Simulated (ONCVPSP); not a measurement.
# curium, ONCV: configuration errors across variants

ONCVPSP 4.0.1 input, shortened (lines: element, Z, core and valence counts, functional; n l f; lmax; l rc ep ncon nbas qcut; lloc lpopt rc5 dvloc0; l nproj debl; icmod fcfact rcfact), PBE, scalar-relativistic:

```
  Cm 96.00   13    5        4      upf
    1    0    2.00
    2    0    2.00
    2    1    6.00
    3    0    2.00
    3    1    6.00
    3    2   10.00
    4    0    2.00
    4    1    6.00
    4    2   10.00
    4    3   14.00
    5    0    2.00
    5    1    6.00
    5    2   10.00
    5    3    7.00
    6    0    2.00
    6    1    6.00
    6    2    1.00
    7    0    1.50
    3
    0    2.60    0.00    3    7    3.60
    1    2.45    0.00    3    7    5.80
    2    4.00    0.00    5   10    3.70
    3    1.15    0.00    5   10    8.40
    4    5    0.95    1.00
    0    2    0.50
    1    2    1.10
    2    2    2.00
    3    2    2.30
    3    1.75    1.30
```

All-electron excitation energies from the reference (eV): (1) 5f7 6s2 6p6 6d1 7s2 -2.900; (2) 5f7 6s2 6p6 6d1 7s1 4.242; (3) 5f7 6s2 6p6 6d1 7s0 17.073; (4) 5f7 6s2 6p6 6d0 7s2 7p1 -1.550.

A true bound ghost makes a file unfit for plane-wave use even where its test errors are small: the radial tests pick states by their node count and pass the ghost by.

Errors AE − PS in meV (a dash: test not solved or not reliable):

| change | (1) | (2) | (3) | (4) | bound ghosts | GHOST(+) flags above zero |
| --- | --- | --- | --- | --- | --- | --- |
| base | +1.3 | -2.8 | -17 | +5.9 | s, p, d, f | f |
| s: qcut 2.8; p: qcut 4.5; d: qcut 2.9; f: qcut 6.5 | +0.9 | -3.4 | -27 | +29 | s, p, d, f | f |
| s: qcut 3.1; p: qcut 5; d: qcut 3.2; f: qcut 7.3 | +1.1 | -3.1 | -22 | +17 | s, p, d, f | f |
| s: qcut 3.5; p: qcut 5.6; d: qcut 3.6; f: qcut 8.1 | +1.2 | -2.9 | -18 | +7.7 | s, p, d, f | f |
| s: qcut 3.7; p: qcut 5.9; d: qcut 3.8; f: qcut 8.6 | +1.3 | -2.8 | -17 | +4.5 | s, p, d, f | f |
| s: qcut 4.1; p: qcut 6.6; d: qcut 4.2; f: qcut 9.5 | +1.4 | -2.7 | -15 | +0.3 | s, p | d, f |
| s: qcut 4.5; p: qcut 7.3; d: qcut 4.6; f: qcut 10.5 | +1.5 | -2.7 | -14 | -1.5 | s, p | d |
| s: qcut 4.8; p: qcut 7.8; d: qcut 4.9; f: qcut 11.2 | +1.5 | -2.7 | -13 | -2.0 | s, p | d |
| s: qcut 5.2; p: qcut 8.3; d: qcut 5.3; f: qcut 12.1 | +1.6 | -2.7 | -13 | -1.4 | s, p | d |

Problem. Give the same row for: s: qcut 2.4; p: qcut 3.9; d: qcut 2.5; f: qcut 5.7.

Solution. +0.5, -4.1, -36, +49; bound ghosts: s, p, d, f; GHOST(+) flags above zero: f.

Cost: 9 timed runs behind this took 7.5 to 8 s of wall time each (median 7.6 s), on one thread (processor not recorded).
